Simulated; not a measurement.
`c1coc(-c2ccc(-c3ccc(-c4ccc(-c5ccc(-c6ccc(-c7ccc(-c8ccco8)o7)o6)o5)o4)o3)o2)c1`. Charge 0, multiplicity 1. Geometry PBE-D4/def2-SVP; atoms count from 1.

```xyz
58

C     3.768  -10.273    0.801
C     3.672  -11.327   -0.079
O     2.988  -10.956   -1.198
C     2.637   -9.641   -1.039
C     1.900   -9.029   -2.108
C     1.439   -9.499   -3.331
C     0.771   -8.408   -3.952
C     0.862   -7.335   -3.070
C     0.386   -5.985   -3.140
C    -0.329   -5.293   -4.113
C    -0.513   -3.974   -3.619
C     0.100   -3.935   -2.371
C     0.253   -2.902   -1.393
C     0.864   -2.859   -0.145
C     0.680   -1.539    0.347
C    -0.035   -0.851   -0.628
C    -0.523    0.489   -0.724
C    -1.238    1.163   -1.710
C    -1.432    2.486   -1.231
C    -0.824    2.546    0.018
C    -0.688    3.598    0.977
C    -0.087    3.680    2.228
C    -0.293    5.010    2.687
C    -1.008    5.664    1.690
C    -1.513    6.996    1.553
C    -2.228    7.633    0.545
C    -2.443    8.967    0.987
C    -1.848    9.066    2.238
C    -1.730   10.144    3.178
C    -1.139   10.255    4.428
C    -1.367   11.601    4.855
C    -2.073   12.213    3.844
O    -2.299   11.339    2.822
O    -1.281    7.868    2.584
O    -1.248    4.805    0.649
O    -0.270    1.331    0.328
O    -0.295   -1.681   -1.688
O     0.646   -5.156   -2.080
O     1.550   -7.716   -1.948
C     3.097   -9.172    0.181
H     4.262  -10.284    1.778
H     4.022  -12.364   -0.057
H     1.576  -10.513   -3.720
H     0.277   -8.400   -4.929
H    -0.676   -5.699   -5.069
H    -1.030   -3.141   -4.105
H     1.381   -3.694    0.339
H     1.022   -1.123    1.300
H    -1.573    0.733   -2.659
H    -1.952    3.312   -1.727
H     0.437    2.867    2.740
H     0.036    5.454    3.632
H    -2.549    7.175   -0.396
H    -2.969    9.773    0.466
H    -0.611    9.458    4.960
H    -1.048   12.062    5.796
H    -2.473   13.222    3.705
H     2.961   -8.158    0.570
```

Single mean-field runs in def2-SVP are fitted with def2-universal-jkfit.

(1) Estimate the Mulliken populations of the heavy atoms from the PBE0/def2-SVP orbitals of the program.

(2) And the Mayer bond orders between heavy atoms (over 0.3, the first 40 of 47)?

Answers

(1) 
```json
{"atom": "C1", "charge (e)": "-0.06"}
{"atom": "C2", "charge (e)": "0.13"}
{"atom": "O3", "charge (e)": "-0.26"}
{"atom": "C4", "charge (e)": "0.11"}
{"atom": "C5", "charge (e)": "0.18"}
{"atom": "C6", "charge (e)": "-0.06"}
{"atom": "C7", "charge (e)": "-0.06"}
{"atom": "C8", "charge (e)": "0.15"}
{"atom": "C9", "charge (e)": "0.16"}
{"atom": "C10", "charge (e)": "-0.06"}
{"atom": "C11", "charge (e)": "-0.06"}
{"atom": "C12", "charge (e)": "0.16"}
{"atom": "C13", "charge (e)": "0.16"}
{"atom": "C14", "charge (e)": "-0.06"}
{"atom": "C15", "charge (e)": "-0.06"}
{"atom": "C16", "charge (e)": "0.16"}
{"atom": "C17", "charge (e)": "0.16"}
{"atom": "C18", "charge (e)": "-0.06"}
{"atom": "C19", "charge (e)": "-0.06"}
{"atom": "C20", "charge (e)": "0.16"}
{"atom": "C21", "charge (e)": "0.16"}
{"atom": "C22", "charge (e)": "-0.06"}
{"atom": "C23", "charge (e)": "-0.06"}
{"atom": "C24", "charge (e)": "0.16"}
{"atom": "C25", "charge (e)": "0.15"}
{"atom": "C26", "charge (e)": "-0.06"}
{"atom": "C27", "charge (e)": "-0.06"}
{"atom": "C28", "charge (e)": "0.18"}
{"atom": "C29", "charge (e)": "0.11"}
{"atom": "C30", "charge (e)": "-0.06"}
{"atom": "C31", "charge (e)": "-0.06"}
{"atom": "C32", "charge (e)": "0.13"}
{"atom": "O33", "charge (e)": "-0.26"}
{"atom": "O34", "charge (e)": "-0.27"}
{"atom": "O35", "charge (e)": "-0.27"}
{"atom": "O36", "charge (e)": "-0.27"}
{"atom": "O37", "charge (e)": "-0.27"}
{"atom": "O38", "charge (e)": "-0.26"}
{"atom": "O39", "charge (e)": "-0.26"}
{"atom": "C40", "charge (e)": "-0.06"}
```
Mulliken values depend strongly on the basis.

(2) C1–C2 1.55 (1.38 Å); C1–C40 1.22 (1.43 Å); C2–O3 1.10 (1.36 Å); O3–C4 1.15 (1.37 Å); C4–C5 1.09 (1.44 Å); C4–C40 1.50 (1.39 Å); C5–C6 1.46 (1.39 Å); C5–O39 1.13 (1.37 Å); C6–C7 1.23 (1.42 Å); C7–C8 1.50 (1.39 Å); C8–C9 1.07 (1.43 Å); C8–O39 1.11 (1.37 Å); C9–C10 1.49 (1.39 Å); C9–O38 1.11 (1.37 Å); C10–C11 1.23 (1.42 Å); C11–C12 1.45 (1.39 Å); C12–C13 1.09 (1.43 Å); C12–O38 1.13 (1.37 Å); C13–C14 1.45 (1.39 Å); C13–O37 1.12 (1.37 Å); C14–C15 1.22 (1.42 Å); C15–C16 1.45 (1.39 Å); C16–C17 1.10 (1.43 Å); C16–O37 1.11 (1.37 Å); C17–C18 1.45 (1.39 Å); C17–O36 1.12 (1.37 Å); C18–C19 1.22 (1.42 Å); C19–C20 1.45 (1.39 Å); C20–C21 1.09 (1.43 Å); C20–O36 1.12 (1.37 Å); C21–C22 1.45 (1.39 Å); C21–O35 1.12 (1.37 Å); C22–C23 1.21 (1.42 Å); C23–C24 1.45 (1.39 Å); C24–C25 1.09 (1.43 Å); C24–O35 1.12 (1.37 Å); C25–C26 1.46 (1.39 Å); C25–O34 1.12 (1.37 Å); C26–C27 1.21 (1.42 Å); C27–C28 1.47 (1.39 Å).
